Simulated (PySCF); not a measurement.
Someone meant to run PySCF with BHANDHLYP/def2-SVP on CHO₂, charge -1, singlet, at a GFN2-xTB geometry.

The PySCF input:
```python
from pyscf import gto, scf, dft

mol = gto.M(
    atom='''
O    -1.06017647   -0.42035133   -0.00039719
C     0.00193940    0.63730099   -0.02155352
O     1.13549551    0.10277181    0.01219052
H    -0.61418871   -1.28316976    0.03497448
''',
    basis='def2-svp',
    charge=-1,
    verbose=4,
)

mf = dft.RKS(mol)
mf.xc = '0.5*HF + 0.5*B88 + LYP'
mf.kernel()
```

It wrote (shortened):

```
[INPUT] Mole.unit = angstrom
[INPUT] Symbol           X                Y                Z      unit          X                Y                Z       unit  Magmom
[INPUT]  1 O     -1.060176470000  -0.420351330000  -0.000397190000 AA   -2.003443172008  -0.794348889797  -0.000750580319 Bohr   0.0
[INPUT]  2 C      0.001939400000   0.637300990000  -0.021553520000 AA    0.003664934846   1.204324330014  -0.040730249820 Bohr   0.0
[INPUT]  3 O      1.135495510000   0.102771810000   0.012190520000 AA    2.145775529573   0.194210574226   0.023036744116 Bohr   0.0
[INPUT]  4 H     -0.614188710000  -1.283169760000   0.034974480000 AA   -1.160648450700  -2.424839417724   0.066092188549 Bohr   0.0

nuclear repulsion = 60.0347626752987
number of shells = 21
number of NR pGTOs = 79
number of NR cGTOs = 47
basis = def2-svp
ecp = {}

******** <class 'pyscf.dft.rks.RKS'> ********
method = RKS
initial guess = minao
damping factor = 0
level_shift factor = 0
DIIS = <class 'pyscf.scf.diis.CDIIS'>
diis_start_cycle = 1
diis_space = 8
diis_damp = 0
SCF conv_tol = 1e-09
SCF conv_tol_grad = None
SCF max_cycles = 50
direct_scf = True
direct_scf_tol = 1e-13
XC library pyscf.dft.libxc version 7.1.2
    S. Lehtola, C. Steigemann, M. J. T. Oliveira, and M. A. L. Marques,  SoftwareX 7, 1–5 (2018)
XC functionals = 0.5*HF + 0.5*B88 + LYP
Traceback (most recent call last):
  File "input.py", line 17, in <module>
  File "<string>", line 2, in kernel
  File "site-packages/pyscf/scf/hf.py", line 2089, in scf
  File "site-packages/pyscf/dft/rks.py", line 556, in dump_flags
  File "site-packages/pyscf/dft/rks.py", line 367, in dump_flags
  File "site-packages/pyscf/dft/libxc.py", line 301, in xc_reference
  File "site-packages/pyscf/dft/libxc.py", line 1435, in _get_xc
  File "site-packages/pyscf/dft/libxc.py", line 1426, in _get_system_xc
  File "site-packages/pyscf/dft/libxc.py", line 1279, in __init__
  File "site-packages/pyscf/dft/libxc.py", line 686, in parse_xc
  File "site-packages/pyscf/dft/libxc.py", line 637, in parse_token
KeyError: "LibXCFunctional: name 'LYP' not found."
```

### Question
What went wrong, and how is it mended?

### Answer
The text has no comma between exchange and correlation. The program stops before any SCF cycle: `KeyError: "LibXCFunctional: name 'LYP' not found."`. Mend: '0.5*HF + 0.5*B88, LYP'.
```diff
 mf = dft.RKS(mol)
-mf.xc = '0.5*HF + 0.5*B88 + LYP'
+mf.xc = 'bhandhlyp'
 mf.kernel()
```
The mended run converges to -188.86625 Eh.
